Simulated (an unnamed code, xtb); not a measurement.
# Two isomers of C3H7NSi

We compare X, `NCC#C[SiH3]`, a singlet, with Y, `NC#CC[SiH3]`, a singlet. Both are isolated molecules in the gas phase, relaxed with r2SCAN-D4/def2-SVP; the shapes shown needn't be the lowest conformers.

X (Å):

| atom | x (Å) | y (Å) | z (Å) |
| --- | --- | --- | --- |
| C | -1.4620 | -1.0814 | -0.2863 |
| C | -0.3859 | -0.2236 | 0.2199 |
| C | 0.5007 | 0.5381 | 0.5887 |
| N | -2.1381 | -0.5925 | -1.4844 |
| Si | 1.8220 | 1.6621 | 1.1540 |
| H | -1.4487 | -0.4580 | -2.2255 |
| H | -2.5184 | 0.3365 | -1.2978 |
| H | -2.2114 | -1.2273 | 0.5121 |
| H | -1.0538 | -2.0870 | -0.4919 |
| H | 1.8205 | 2.9060 | 0.3282 |
| H | 3.1534 | 1.0003 | 1.0234 |
| H | 1.6058 | 2.0333 | 2.5833 |

Y (Å):

```xyz
12

C    -1.8189    0.1073   -0.4768
C    -0.9026    0.1035    0.3303
C     0.2375    0.1087    1.2277
N    -2.8395    0.0412   -1.3564
Si    1.8475    0.3441    0.2481
H    -2.6743    0.5026   -2.2474
H    -3.7533    0.2786   -0.9782
H     0.3250   -0.8375    1.7952
H     0.1776    0.9213    1.9767
H     3.0127    0.3530    1.1867
H     1.8085    1.6418   -0.4884
H     2.0184   -0.7703   -0.7293
```

Quicker runs give these differences E(Y) − E(X): GFN2-xTB −0.8 kcal/mol; HF/STO-3G +7.0 kcal/mol (at GFN2-xTB geometries); r2SCAN-D4/def2-SVP//GFN2-xTB +3.8 kcal/mol.

**Question.** Estimate which is lower in electronic energy at CCSD(T)/def2-SVP + ΔMP2/def2-TZVPP, and by roughly how much.

**Answer.** The CCSD(T)/def2-SVP + ΔMP2/def2-TZVPP calculation puts structure X lower, by 8.1 kcal/mol.

How the difference moves with the method:

```
                             level            geometry  E(Y) − E(X) (kcal/mol)  departure from the last row (kcal/mol)  job, with rough time for the two
                          GFN2-xTB            GFN2-xTB                      −0.8                                    −8.8                      optimisation
                         HF/STO-3G            GFN2-xTB                      +7.0                                    −1.1               single point, 0.5 s
      r2SCAN-D4/def2-SVP//GFN2-xTB            GFN2-xTB                      +3.8                                    −4.3               single point, 3.3 s
                r2SCAN-D4/def2-SVP  r2SCAN-D4/def2-SVP                      +3.0                                    −5.1             optimisation, 2.4 min
                       HF/def2-SVP  r2SCAN-D4/def2-SVP                      +6.2                                    −1.9           part of the CCSD(T) run
                      MP2/def2-SVP  r2SCAN-D4/def2-SVP                      +5.8                                    −2.2           part of the CCSD(T) run
                  CCSD(T)/def2-SVP  r2SCAN-D4/def2-SVP                      +6.5                                    −1.5                      single point
CCSD(T)/def2-SVP + ΔMP2/def2-TZVPP  r2SCAN-D4/def2-SVP                      +8.1                                                        single point, 38 s
```

As drawn, both hold the same kinds of bond in the same numbers.

GFN2-xTB puts the two in the other order. The largest departure from CCSD(T)/def2-SVP + ΔMP2/def2-TZVPP is that of GFN2-xTB, 8.8 kcal/mol. The last row adds to CCSD(T) the change of the MP2 difference between the two basis sets, here +1.5 kcal/mol.

With harmonic frequencies from r2SCAN-D4/def2-SVP (ideal gas, rigid rotor, one conformer each, 298.15 K, 1 atm): on the last row, ΔE + ΔZPE = +6.8 kcal/mol. A mode under 50 cm⁻¹ makes harmonic enthalpies and free energies unreliable, so none is given.

The correlated steps freeze 9 core orbitals. Run with the unnamed code, xtb 6.7.1; the last row on 2 threads of Intel(R) Xeon(R) Platinum 8259CL CPU @ 2.50GHz (Skylake/Cascade Lake) on a shared host.
